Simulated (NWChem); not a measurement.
System: C4H6O; SMILES CC1=CCO1

Parts of the log:

```
             Northwest Computational Chemistry Package (NWChem) 7.3.0
             --------------------------------------------------------

 CS  symmetry detected

                             Geometry "geometry" -> ""
                             -------------------------

 Output coordinates in angstroms (scale by  1.889725989 to convert to a.u.)

  No.       Tag          Charge          X              Y              Z
 ---- ---------------- ---------- -------------- -------------- --------------
    1 C                    6.0000     0.02983051     1.88153889     0.00000000
    2 C                    6.0000    -0.11191896     0.41272621     0.00000000
    3 C                    6.0000    -1.06177918    -0.54069579     0.00000000
    4 C                    6.0000     0.06943552    -1.52865920     0.00000000
    5 O                    8.0000     0.99388646    -0.40862505     0.00000000
    6 H                    1.0000     0.59087615     2.21472951     0.88763016
    7 H                    1.0000     0.59087615     2.21472951    -0.88763016
    8 H                    1.0000    -0.95646144     2.36323566     0.00000000
    9 H                    1.0000    -2.14693295    -0.58362977     0.00000000
   10 H                    1.0000     0.20857153    -2.14476259     0.90331184
   11 H                    1.0000     0.20857153    -2.14476259    -0.90331184

 Effective nuclear repulsion energy (a.u.)     170.6797814993

      Symmetry information
      --------------------

 Group name             Cs
 Group number              2
 Group order               2
 No. of unique centers     9

                                 NWChem DFT Module
                                 -----------------

 Summary of "ao basis" -> "ao basis" (spherical)
 ------------------------------------------------------------------------------
       Tag                 Description            Shells   Functions and Types
 ---------------- ------------------------------  ------  ---------------------
 C                          pcseg-1                  6       14   3s2p1d
 O                          pcseg-1                  6       14   3s2p1d
 H                          pcseg-1                  3        5   2s1p

      Symmetry analysis of basis
      --------------------------

        a'         68
        a"         32

            General Information
            -------------------
          SCF calculation type: DFT
          Wavefunction type:  closed shell.
          No. of atoms     :    11
          No. of electrons :    38
           Alpha electrons :    19
            Beta electrons :    19
          Charge           :     0
          Spin multiplicity:     1
          Use of symmetry is: on ; symmetry adaption is: on
          Maximum number of iterations: 150
          AO basis - number of functions:   100
                     number of shells:    48
          Convergence on energy requested:  1.00D-06
          Convergence on density requested:  1.00D-05
          Convergence on gradient requested:  5.00D-04

              XC Information
              --------------
                         PBE0 Method XC Functional
                     Hartree-Fock (Exact) Exchange  0.250
          PerdewBurkeErnzerhof Exchange Functional  0.750
            Perdew 1991 LDA Correlation Functional  1.000 local
           PerdewBurkeErnz. Correlation Functional  1.000 non-local

             Grid Information
             ----------------
          Grid used for XC integration:  medium
          Radial quadrature: Mura-Knowles
          Angular quadrature: Lebedev.
          Tag              B.-S. Rad. Rad. Pts. Rad. Cut. Ang. Pts.
          ---              ---------- --------- --------- ---------
          C                   0.70       49          11.0       434
          O                   0.60       49          10.0       434
          H                   0.35       45          12.0       434
          Grid pruning is: on
          Number of quadrature shells:   425
          Spatial weights used:  Erf1

      Superposition of Atomic Density Guess
      -------------------------------------

 Sum of atomic energies:        -228.33071698

      Non-variational initial energy
      ------------------------------

 Total energy =    -231.618029
 1-e energy   =    -645.672587
 2-e energy   =     243.374776
 HOMO         =      -0.260882
 LUMO         =       0.040692

      Symmetry analysis of molecular orbitals - initial
      -------------------------------------------------

  Numbering of irreducible representations:

     1 a'          2 a"

  Orbital symmetries:

     1 a'          2 a'          3 a'          4 a'          5 a'
     6 a'          7 a'          8 a'          9 a'         10 a'
    11 a"         12 a'         13 a'         14 a"         15 a'
    16 a'         17 a"         18 a'         19 a"         20 a"
    21 a'         22 a'         23 a'         24 a'         25 a'
    26 a"         27 a'         28 a"         29 a'

     ---------------------------------------------
      Total Density - Mulliken Population Analysis
     ---------------------------------------------

    Atom       Charge   Shell Charges
 -----------   ------   -------------------------------------------------------
    1 C    6     6.28   2.00  0.79  0.33  2.12  1.02  0.02
    2 C    6     5.69   2.00  0.79  0.41  1.75  0.66  0.08
    3 C    6     6.53   2.00  0.81  0.63  2.13  0.94  0.03
    4 C    6     5.78   2.00  0.77  0.40  1.81  0.74  0.06
    5 O    8     8.71   2.00  0.92  0.93  3.04  1.81  0.02
    6 H    1     0.82   0.68  0.12  0.02
    7 H    1     0.82   0.68  0.12  0.02
    8 H    1     0.82   0.68  0.12  0.02
    9 H    1     0.86   0.67  0.16  0.02
   10 H    1     0.85   0.71  0.12  0.02
   11 H    1     0.85   0.71  0.12  0.02

   convergence    iter        energy       DeltaE   RMS-Dens  Diis-err
 ---------------- ----- ----------------- --------- --------- ---------
 d= 0,ls=0.0,diis     1   -230.8136804797 -4.01D+02  8.60D-03  5.27D-01
 d= 0,ls=0.0,diis     2   -230.8191654811 -5.49D-03  4.63D-03  5.86D-01
 d= 0,ls=0.0,diis     3   -230.8725297870 -5.34D-02  1.24D-03  4.82D-02
 d= 0,ls=0.0,diis     4   -230.8763544600 -3.82D-03  5.88D-04  5.40D-03
 d= 0,ls=0.0,diis     5   -230.8769018470 -5.47D-04  2.00D-04  4.97D-04
  Resetting Diis
 d= 0,ls=0.0,diis     6   -230.8769579354 -5.61D-05  5.23D-05  6.18D-05
 d= 0,ls=0.0,diis     7   -230.8769655771 -7.64D-06  8.89D-06  3.27D-07
 d= 0,ls=0.0,diis     8   -230.8769655681  9.00D-09  4.71D-06  4.15D-07

         Total DFT energy =     -230.876965568136
      One electron energy =     -650.169278473325
           Coulomb energy =      280.840442609279
    Exchange-Corr. energy =      -32.227911203380
 Nuclear repulsion energy =      170.679781499290

 Numeric. integr. density =       38.000001683545

                  Occupations of the irreducible representations
                  ----------------------------------------------

                     irrep           alpha         beta
                     --------     --------     --------
                     a'               15.0         15.0
                     a"                4.0          4.0

                       DFT Final Molecular Orbital Analysis
                       ------------------------------------

 Vector   17  Occ=2.000000D+00  E=-3.531724D-01  Symmetry=a'
              MO Center=  1.4D-02, -6.5D-01, -9.9D-16, r^2= 2.4D+00
   Bfn.  Coefficient  Atom+Function         Bfn.  Coefficient  Atom+Function
  ----- ------------  ---------------      ----- ------------  ---------------
    60      0.391110   5 O  px               46     -0.301094   4 C  px
    63      0.281117   5 O  px               32      0.240470   3 C  px
    33     -0.218829   3 C  py               86     -0.194887   9 H  s
    19      0.167311   2 C  py               47      0.156341   4 C  py
     5     -0.135456   1 C  py               50      0.130919   4 C  py

 Vector   18  Occ=2.000000D+00  E=-3.344890D-01  Symmetry=a"
              MO Center=  4.9D-01, -5.9D-01,  6.2D-16, r^2= 2.7D+00
   Bfn.  Coefficient  Atom+Function         Bfn.  Coefficient  Atom+Function
  ----- ------------  ---------------      ----- ------------  ---------------
    62      0.448665   5 O  pz               65      0.322581   5 O  pz
    48     -0.251383   4 C  pz               91     -0.235796  10 H  s
    96      0.235796  11 H  s                20      0.224282   2 C  pz
    23      0.170339   2 C  pz                6     -0.138830   1 C  pz
    51     -0.121635   4 C  pz               71     -0.118246   6 H  s

 Vector   19  Occ=2.000000D+00  E=-2.341129D-01  Symmetry=a"
              MO Center= -3.4D-01, -2.4D-01, -3.8D-16, r^2= 2.1D+00
   Bfn.  Coefficient  Atom+Function         Bfn.  Coefficient  Atom+Function
  ----- ------------  ---------------      ----- ------------  ---------------
    34      0.437329   3 C  pz               37      0.360509   3 C  pz
    62     -0.352495   5 O  pz               20      0.299203   2 C  pz
    65     -0.297035   5 O  pz               23      0.185006   2 C  pz
    72     -0.087577   6 H  s                77      0.087577   7 H  s
    71     -0.084546   6 H  s                76      0.084546   7 H  s

 Vector   20  Occ=0.000000D+00  E= 2.832694D-02  Symmetry=a"
              MO Center= -2.9D-01,  1.1D-01,  8.9D-16, r^2= 3.4D+00
   Bfn.  Coefficient  Atom+Function         Bfn.  Coefficient  Atom+Function
  ----- ------------  ---------------      ----- ------------  ---------------
    23      0.671144   2 C  pz               37     -0.611691   3 C  pz
    20      0.477902   2 C  pz               72     -0.451098   6 H  s
    77      0.451098   7 H  s                34     -0.364624   3 C  pz
    92      0.305514  10 H  s                97     -0.305514  11 H  s
    65     -0.213844   5 O  pz               62     -0.184555   5 O  pz

[...]
```

Level: PBE0/pcseg-1. All runs use the structure optimised with PBE0/def2-SVP.

Problem. Which NWChem input produces such a log?

Solution. Several could match; the one computed here: the input that was run:
```
start job
memory heap 200 mb stack 900 mb global 1100 mb
geometry units angstroms noautoz
  C      0.051644     1.881515     0.014858
  C     -0.106732     0.414455     0.002385
  C     -1.044569    -0.528901    -0.202039
  C      0.042836    -1.528451     0.070300
  O      0.958255    -0.418250     0.266636
  H      0.399297     2.223383     1.002755
  H      0.805463     2.194226    -0.725171
  H     -0.901700     2.373384    -0.217529
  H     -2.101455    -0.560533    -0.449816
  H     -0.036857    -2.131049     0.989777
  H      0.376285    -2.160723    -0.768723
end
basis spherical
  * library pcseg-1
end
dft
  xc pbe0
  iterations 150
  mulliken
end
task dft energy
```
